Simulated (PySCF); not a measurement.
Intended: CH$_{4}$N$_{2}$S, triplet, at a GFN2-xTB geometry (a higher spin typed on purpose: for a closed-shell molecule this is an excited state), M06/6-31G (PySCF).

The PySCF input:
```python
from pyscf import gto, scf, dft

mol = gto.Mole()
mol.atom = '''
    N     0.93033464   -1.20982053   -0.35458582
    C     0.05236600   -0.37818822    0.34583394
    N    -1.23947317   -0.86953569    0.47788102
    S     0.17134590    1.34939984   -0.18509651
    H     0.71594256   -2.19349212   -0.28478212
    H     1.90507197   -0.99730319   -0.20334094
    H    -1.61900652   -1.39408366   -0.30843586
    H    -1.89376878   -0.18089557    0.82003297
'''
mol.basis = '6-31g'
mol.spin = 2
mol.verbose = 4
mol.build()

mf = dft.UKS(mol)
mf.xc = 'm6'
mf.kernel()
```

It wrote (shortened):

```
[INPUT]  4 S      0.171345900000   1.349399840000  -0.185096510000 AA    0.323796823567   2.549996130132  -0.349781710513 Bohr   0.0
[INPUT]  5 H      0.715942560000  -2.193492120000  -0.284782120000 AA    1.352935359320  -4.145099363192  -0.538160211973 Bohr   0.0
[INPUT]  6 H      1.905071970000  -0.997303190000  -0.203340940000 AA    3.600064270886  -1.884629892255  -0.384258686512 Bohr   0.0
[INPUT]  7 H     -1.619006520000  -1.394083660000  -0.308435860000 AA   -3.059478916685  -2.634436312131  -0.582859302395 Bohr   0.0
[INPUT]  8 H     -1.893768780000  -0.180895570000   0.820032970000 AA   -3.578704337452  -0.341843084447   1.549637726414 Bohr   0.0

nuclear repulsion = 153.332461502891
number of shells = 30
number of NR pGTOs = 128
number of NR cGTOs = 48
basis = 6-31g
ecp = {}

******** <class 'pyscf.dft.uks.UKS'> ********
method = UKS
initial guess = minao
damping factor = 0
level_shift factor = 0
DIIS = <class 'pyscf.scf.diis.CDIIS'>
diis_start_cycle = 1
diis_space = 8
diis_damp = 0
SCF conv_tol = 1e-09
SCF conv_tol_grad = None
SCF max_cycles = 50
direct_scf = True
direct_scf_tol = 1e-13
number electrons alpha = 21  beta = 19
XC library pyscf.dft.libxc version 7.1.2
    S. Lehtola, C. Steigemann, M. J. T. Oliveira, and M. A. L. Marques,  SoftwareX 7, 1–5 (2018)
XC functionals = m6
Traceback (most recent call last):
  File "input.py", line 21, in <module>
  File "<string>", line 2, in kernel
  File "site-packages/pyscf/scf/hf.py", line 2089, in scf
  File "site-packages/pyscf/dft/uks.py", line 184, in dump_flags
  File "site-packages/pyscf/dft/rks.py", line 367, in dump_flags
  File "site-packages/pyscf/dft/libxc.py", line 301, in xc_reference
  File "site-packages/pyscf/dft/libxc.py", line 1435, in _get_xc
  File "site-packages/pyscf/dft/libxc.py", line 1426, in _get_system_xc
  File "site-packages/pyscf/dft/libxc.py", line 1279, in __init__
  File "site-packages/pyscf/dft/libxc.py", line 686, in parse_xc
  File "site-packages/pyscf/dft/libxc.py", line 637, in parse_token
KeyError: "LibXCFunctional: name 'M6' not found."
```

Question: Find the mistake and give the fix.

Answer: The functional is misspelt as m6. The program stops before any SCF cycle: `KeyError: "LibXCFunctional: name 'M6' not found."`. Mend: type m06.
```diff
 mf = dft.UKS(mol)
-mf.xc = 'm6'
+mf.xc = 'm06'
 mf.kernel()
```
The mended run converges to -547.90434 Eh.
